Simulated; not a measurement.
Problem. The mean radii <r> (bohr) of the occupied orbitals of an atom or ion are listed with their occupations. Calculated with a radial shooting solver on a logarithmic mesh with Libxc functionals: Dirac Kohn-Sham, PBE, spin-unpolarised, spherical densities, point nucleus.

orbital     occ.      <r>
1s1/2          2  0.01237
2s1/2          2  0.05100
2p1/2          2  0.04093
2p3/2          4  0.05198
3s1/2          2   0.1315
3p1/2          2   0.1230
3p3/2          4   0.1416
3d3/2          4   0.1214
3d5/2          6   0.1267
4s1/2          2   0.2627
4p1/2    1.66667   0.2573
4p3/2    3.33333   0.2840

Name the element and its charge. Open shells, if any, are shared by 2j + 1.

Solution. Z = 98, californium, charge +63: Cf63+ in [Ar] 3d10 4s2 4p5. The 1s radius gives Z: for a bare nucleus <r> = (2 gamma + 1)/(2Z) with gamma = sqrt(1 - (Z/c)^2), 0.01223 bohr for Z = 98, and screening makes it slightly larger (0.01237 here). The occupations add up to 35, and the charge is Z minus that.

The calculation behind this took 0.09 s of wall time on one thread (processor not recorded).
